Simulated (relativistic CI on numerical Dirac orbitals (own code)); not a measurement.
# Electric-dipole lines of Rg XLIV

Method of calculation: Dirac-Coulomb-Breit CI, KLI orbitals optimised for each configuration, a model potential for QED, unscaled Slater integrals (own radial code, finite nucleus).

CI space (outside the closed core [Kr] 4d10): 4f14 5s2 5p6, 4f14 5s2 5p5 5d, 4f14 5s2 5p5 5f, 4f14 5s 5p6 5d, 4f14 5s2 5p5 5g, 4f14 5s 5p6 5f, 4f14 5s2 5p5 6s, 4f14 5s 5p6 5g, 4f14 5s2 5p5 6p, 4f14 5s2 5p5 6d, 4f14 5s 5p6 6s, 4f13 5s2 5p6 5d, 4f14 5s2 5p5 6f, 4f14 5s 5p6 6p, 4f14 5p6 5d 5f, 4f14 5p6 5d2, 4f14 5p5 5d3, 4f14 5p5 5d2 5f, 4f14 5p5 5d2 5g, 4f14 5p5 5d2 6s, 4f14 5p6 5f2, 4f14 5p5 5d 5f2, 4f14 5p5 5f3, 4f14 5p5 5f2 5g, 4f14 5p5 5f2 6s, 4f14 5p6 5g2, 4f14 5p5 5d 5g2, 4f14 5p5 5f 5g2, 4f14 5p5 5g3, 4f14 5p5 5g2 6s. Double excitations out of closed p, d and f shells are left out; levels of such configurations are missing from the list, as are those of other unlisted configurations, and high levels can miss mixing partners. These lack a partner that the ground configuration has and come out too high: 4f14 5s2 5p5 6p, 4f14 5s2 5p5 6d, 4f13 5s2 5p6 5d, 4f14 5s2 5p5 6f.

```csv
λ vac (nm),Lower,Upper,A (s⁻¹),E lower (Ry),E upper (Ry)
2.4402,4f14 5s2 5p6 1S_0 [1],4f14 5s2 5p5 6s 1P°_1 [23],5.38e+12,0.0000,37.3439
2.9370,4f14 5s2 5p6 1S_0 [1],4f14 5s2 5p5 5d 3D°_1 [15],8.80e+12,0.0000,31.0271
3.1136,4f14 5s2 5p5 5d 3F°_3 [4],4f14 5s2 5p5 6p 3D_2 [27],3.03e+12,12.1037,41.3714
3.3688,4f14 5s2 5p5 5g 3H°_6 [33],4f14 5s 5p6 5g 3G_5 [102],4.10e+12,46.2126,73.2626
3.3709,4f14 5s2 5p5 5d 3F°_3 [4],4f14 5s 5p6 5d 3D_2 [25],4.37e+12,12.1037,39.1372
3.3733,4f14 5s2 5p5 5f 3G_5 [16],4f14 5s 5p6 5f 3F°_4 [58],3.62e+12,31.1931,58.2070
3.3759,4f14 5s2 5p5 5f 3G_4 [13],4f14 5s 5p6 5f 3F°_3 [57],4.04e+12,30.5668,57.5600
3.3763,4f14 5s2 5p5 5d 3F°_4 [6],4f14 5s 5p6 5d 3D_3 [28],4.12e+12,14.8091,41.7993
4.9025,4f14 5s2 5p5 5d 3F°_2 [10],4f14 5s2 5p5 5f 3G_3 [38],1.73e+12,29.9107,48.4983
4.9114,4f14 5s2 5p5 5d 3D°_2 [5],4f14 5s2 5p5 5f 3F_3 [14],1.40e+12,12.1895,30.7438
4.9200,4f14 5s2 5p5 5d 3P°_1 [3],4f14 5s2 5p5 5f 3D_2 [12],1.00e+12,11.9773,30.4991
4.9356,4f14 5s2 5p5 5d 3F°_3 [4],4f14 5s2 5p5 5f 3G_4 [13],1.72e+12,12.1037,30.5668
5.5118,4f14 5s2 5p6 1S_0 [1],4f14 5s2 5p5 5d 1P°_1 [9],2.39e+12,0.0000,16.5330
5.5565,4f14 5s2 5p5 5d 1D°_2 [7],4f14 5s2 5p5 5f 1F_3 [17],1.10e+12,14.9750,31.3750
5.5620,4f14 5s2 5p5 5d 3F°_4 [6],4f14 5s2 5p5 5f 3G_5 [16],1.34e+12,14.8091,31.1931
5.5733,4f14 5s2 5p5 5d 3F°_3 [21],4f14 5s2 5p5 5f 3G_4 [41],1.33e+12,33.0613,49.4119
5.5853,4f14 5s2 5p5 5d 3D°_3 [8],4f14 5s2 5p5 5f 3F_4 [18],1.22e+12,15.3156,31.6310
5.8285,4f14 5s2 5p5 5f 3G_4 [13],4f14 5s2 5p5 5g 3H°_5 [32],1.04e+12,30.5668,46.2015
6.0672,4f14 5s2 5p5 5f 3G_5 [16],4f14 5s2 5p5 5g 3H°_6 [33],9.67e+11,31.1931,46.2126
6.0759,4f14 5s2 5p5 5f 3F_4 [18],4f14 5s2 5p5 5g 3G°_5 [36],9.21e+11,31.6310,46.6291
```

Terms are leading LS components. Brackets give the number of a level in order of energy, since labels repeat. The list gives strong lines, with weight on those to low levels, without lines whose two gauges differ by over a factor of 2.5, among the lowest 400 of 5922 levels, so that lines to higher ones, which can be the strongest, are missing. Levels whose partners in the same complex of configurations lie outside the list can be far off, and so can their lines. Rates are taken at the computed energies, electric ones in the length gauge.

At this charge energies of transitions that change n are usually good to better than 1 %, and those within a shell (Δn = 0) to a few per cent.

Task: From the table, what is the radiative lifetime of 4f14 5s2 5p5 6s 1P°_1?

Result: The listed rates from this level add up to about 5.38e+12 s⁻¹, 100 % of its decay; with all channels τ = 1.86e-13 s.

LS names give the leading component of a level, which can be under half, so a name can repeat, a term be missing and a line seem to break the LS rules.

The run behind this took 7.5 s of wall time on one thread of Arm Neoverse V1. The host was shared with other jobs, which can slow a run.
